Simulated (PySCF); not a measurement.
# Spin-rotation constants: `CC1=CC(C)=[O]->[Cu](<-[PH3])[O]1`, C5H10CuO2P

Geometry:
| atom | x (Å) | y (Å) | z (Å) |
| --- | --- | --- | --- |
| Cu1 | -0.845 | -1.439 | 0.013 |
| O2 | 1.041 | -1.134 | -0.003 |
| C3 | 1.482 | 0.054 | -0.010 |
| C4 | 2.988 | 0.189 | -0.026 |
| C5 | 0.722 | 1.227 | -0.003 |
| C6 | -0.673 | 1.321 | 0.014 |
| C7 | -1.285 | 2.704 | 0.017 |
| O8 | -1.496 | 0.359 | 0.024 |
| H9 | 3.303 | 1.227 | -0.036 |
| H10 | 3.400 | -0.308 | 0.851 |
| H11 | 3.382 | -0.319 | -0.904 |
| H12 | 1.269 | 2.157 | -0.010 |
| H13 | -0.530 | 3.483 | 0.041 |
| H14 | -1.938 | 2.803 | 0.882 |
| H15 | -1.901 | 2.823 | -0.873 |
| P16 | -1.954 | -3.313 | 0.009 |
| H17 | -1.818 | -4.241 | 1.023 |
| H18 | -1.811 | -4.232 | -1.012 |
| H19 | -3.336 | -3.358 | 0.004 |

Computed with GIAO B3LYP/def2-SVP (def2-TZVP on Cu) magnetisability, rotational g tensor and spin-rotation constants, non-relativistic, gas phase in PySCF 2.14.0. Geometry: GFN2-xTB.

(1) Give the nuclear spin-rotation constants along the inertial axes (H = +C I·J) beside the isotropic shieldings.

Answers

(1) Rotational constants 1.6309, 0.7100, 0.4997 GHz. A star marks the isotopologue with that one atom substituted, in its own axes.
| atom | isotope | Caa (kHz) | Cbb (kHz) | Ccc (kHz) | mean (kHz) | σ (ppm) |
| --- | --- | --- | --- | --- | --- | --- |
| Cu1 | 63Cu | 2.913 | 2.056 | 2.133 | 2.367 | 555.4 |
| H9 | 1H | 0.059 | -0.076 | -0.061 | -0.026 | 30.4 |
| H10 | 1H | -0.186 | -0.040 | -0.009 | -0.079 | 30.0 |
| H11 | 1H | -0.185 | -0.039 | -0.010 | -0.078 | 30.0 |
| H12 | 1H | 0.184 | -0.080 | -0.062 | 0.014 | 26.7 |
| H13 | 1H | 0.059 | -0.077 | -0.061 | -0.026 | 30.4 |
| H14 | 1H | -0.184 | -0.037 | -0.012 | -0.078 | 30.0 |
| H15 | 1H | -0.187 | -0.042 | -0.007 | -0.079 | 30.0 |
| P16 | 31P | 1.405 | 0.610 | 0.444 | 0.819 | 607.5 |
| H17 | 1H | -0.115 | -0.063 | -0.015 | -0.065 | 29.0 |
| H18 | 1H | -0.118 | -0.062 | -0.015 | -0.065 | 29.0 |
| H19 | 1H | -0.113 | -0.007 | -0.054 | -0.058 | 29.0 |
| O2 | 17O* | -0.873 | -0.305 | 0.020 | -0.386 | 21.5 |
| C3 | 13C* | 0.813 | 0.330 | 0.098 | 0.414 | 6.6 |
| C4 | 13C* | 0.218 | 0.094 | 0.088 | 0.133 | 163.7 |
| C5 | 13C* | 0.668 | 0.145 | 0.079 | 0.297 | 93.3 |

For the geometry as given, no vibrational averaging.

The PySCF run behind this (19 atoms in its input) took 63 s (wall time) on one thread of Arm Neoverse V2, with a peak memory of 1.4 GiB. The host was shared with other jobs.
